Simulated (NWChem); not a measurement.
Molecule: AlH₅SO; SMILES of its parts S.[AlH2][OH]

```xyz
8

Al     0.7468    -0.8839    -0.0310
H      1.1405    -1.1441    -1.5550
H      1.8306    -0.7947     1.1315
O     -0.8674    -1.2807     0.4738
H     -1.4498    -1.8317    -0.0520
S      0.1295     1.6723    -0.0551
H     -1.0699     1.1806     0.3403
H      0.5330     1.8950     1.2153
```
Atoms are numbered in this order, from 1.

Program: NWChem. Pople sets run with spherical d functions. All runs use the structure optimised with PBE0/def2-SVP. Absolute isotropic GIAO shieldings of the H sites, static isolated molecule.

```csv
row,"σ, Hartree-Fock/6-31G* (ppm)","σ, KT2/pcSseg-1 (ppm)"
H2,27.61,26.51
H3,27.65,26.54
H7,29.45,28.26
H8,30.11,28.54
H5,31.75,withheld
```

### Question
Fit a straight line of the last column on the one before it, predict the withheld value, and compare with the run.

### Answer

1. Means of the 4 shown rows: x = 28.705, y = 27.462. Slope Σ(x − x̄)(y − ȳ)/Σ(x − x̄)² = 4.124/4.841 = 0.8519; intercept 3.009.
2. The shown rows scatter about the line by 0.102 (root mean square); the largest residual is +0.16, at H7.
3. At x = 31.75 (H5; beyond the shown range) the line gives 30.06.
4. The run gives 29.84, -0.22 from the line, 2.2 times the scatter.
